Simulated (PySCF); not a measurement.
ZnBr2(NMe3)2, C6H18Br2N2Zn (singlet state).
SMILES: `C[N](C)(C)->[Zn]([Br])([Br])<-[N](C)(C)C`

Method used: PBE0-D3(BJ)/def2-SVP geometry optimisation, gas phase (PySCF).

Take the most abundant isotopes and a rigid rotor. 

**Question.** Give the principal moments of inertia and the rotational constants in MHz.

**Answer.** Ia = 1014.52, Ib = 1268.62, Ic = 1399.02 u·Å²; 505379 MHz·u·Å²/I gives A = 498.1, B = 398.4, C = 361.2 MHz.

**Question.** What kind of rotor is it?

**Answer.** An asymmetric top; Ray's κ = -0.458.

**Question.** What does the inertial defect say?

**Answer.** Not planar: Δ = Ic − Ia − Ib = -884.12 u·Å². For a rigid frame Δ = −2 Σ m c², so Σ m c² = 442.06 u·Å² lies off the ab plane: 63.88 from hydrogen and 378.18 from heavier atoms. The atom farthest from that plane is 2.79 Å away.

**Question.** Where do the levels up to J = 2 lie, in MHz?

**Answer.** Above 0(0,0):
J = 1: 1(0,1) 760, 1(1,1) 859, 1(1,0) 897
J = 2: 2(0,2) 2270, 2(1,2) 2341, 2(1,1) 2453, 2(2,1) 2752, 2(2,0) 2761
Those of J = 1 are B + C, A + C and A + B.

**Question.** Which types of transition are allowed, and where do some lines up to J = 5 fall?

**Answer.** The dipole components are |μa| = 0.00 D, |μb| = 0.05 D, |μc| = 6.98 D. Intensities carry the squares of the components, which stand as 0.00 : 0.00 : 1.00 (a : b : c). Some lines, for components of 0.1 D or more:

| type | branch | J(Ka,Kc) | MHz | lower level (cm⁻¹) |
| --- | --- | --- | --- | --- |
| c | Q | 4(3,2) ← 4(2,2) | 510 | 0.273 |
| c | Q | 5(5,1) ← 5(4,1) | 1046 | 0.444 |
| c | R | 2(1,1) ← 1(0,1) | 1693 | 0.025 |
| c | R | 3(2,1) ← 2(1,1) | 2618 | 0.082 |
| c | R | 3(2,2) ← 2(1,2) | 2690 | 0.078 |
| c | R | 4(1,3) ← 3(0,3) | 3355 | 0.151 |
| c | R | 4(3,1) ← 3(2,1) | 3617 | 0.169 |
| c | R | 4(3,2) ← 3(2,2) | 3649 | 0.168 |
| c | R | 5(1,4) ← 4(0,4) | 4224 | 0.250 |
| c | R | 5(2,4) ← 4(1,4) | 4332 | 0.251 |

Not checked by PBE0-D3(BJ)/def2-SVP frequencies. Constants of a rigid frame at the computed geometry: no zero-point averaging, no centrifugal distortion. A rigid rotor knows nothing of internal rotation, which can split or shift real lines. Quadrupole hyperfine structure (14N, 79Br) is left out.

The PBE0-D3(BJ)/def2-SVP geometry optimisation behind this (29 atoms in its input) needed 25 min on 2 threads of Intel Xeon Platinum 8259CL, with a peak memory of 3.2 GiB. The host was shared with other jobs.
